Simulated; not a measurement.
Values are calculated unless marked as measured or tabulated.
Pb II, 81 electrons, occupied as [Xe] 4f14 5d10 6s1.5 6p1 7s0.5 (fractional occupations, a model configuration).

Level of theory: Dirac Kohn-Sham, PBE, spin-unpolarised, spherical densities, point nucleus; open shells are shared between the two j in proportion to 2j + 1 (a radial shooting solver on a logarithmic mesh with Libxc functionals).

Energy parts (eV):
part                       energy
total                  -569480.91
kinetic                 663161.11
electron-nucleus      -1440872.37
Hartree                 218840.55
exchange-correlation    -10610.19

Orbitals (lengths in bohr, moments of r in powers of bohr; r(90%) holds 90 % of the orbital's charge):
orbital	occ.	eigenvalue (eV)	r(90%)
1s1/2	2	-87992.01	0.0294
2s1/2	2	-15732.70	0.105
2p1/2	2	-15106.72	0.0918
2p3/2	4	-12916.76	0.104
3s1/2	2	-3784.037	0.256
3p1/2	2	-3502.055	0.248
3p3/2	4	-3013.422	0.270
3d3/2	4	-2550.936	0.244
3d5/2	6	-2446.985	0.251
4s1/2	2	-864.7302	0.551
4p1/2	2	-742.7572	0.559
4p3/2	4	-623.1523	0.608
4d3/2	4	-424.7672	0.633
4d5/2	6	-402.4505	0.648
5s1/2	2	-154.1430	1.22
4f5/2	6	-145.6758	0.716
4f7/2	8	-140.6450	0.726
5p1/2	2	-112.5743	1.32
5p3/2	4	-90.2340	1.45
5d3/2	4	-33.0095	1.92
5d5/2	6	-30.3988	1.99
6s1/2	1.5	-21.2599	3.21
6p1/2	0.333333	-12.9705	3.98
6p3/2	0.666667	-10.9326	4.46
7s1/2	0.5	-5.3901	8.11

The highest occupied level is 7s1/2 at -5.390 eV. Summed over all electrons, <r^2> = 71.13 bohr^2, which gives a Langevin (diamagnetic) susceptibility term of -56.3 x 10^-6 cm^3/mol.

Run time: the calculation behind this took 0.23 s of wall time on one thread (processor not recorded).
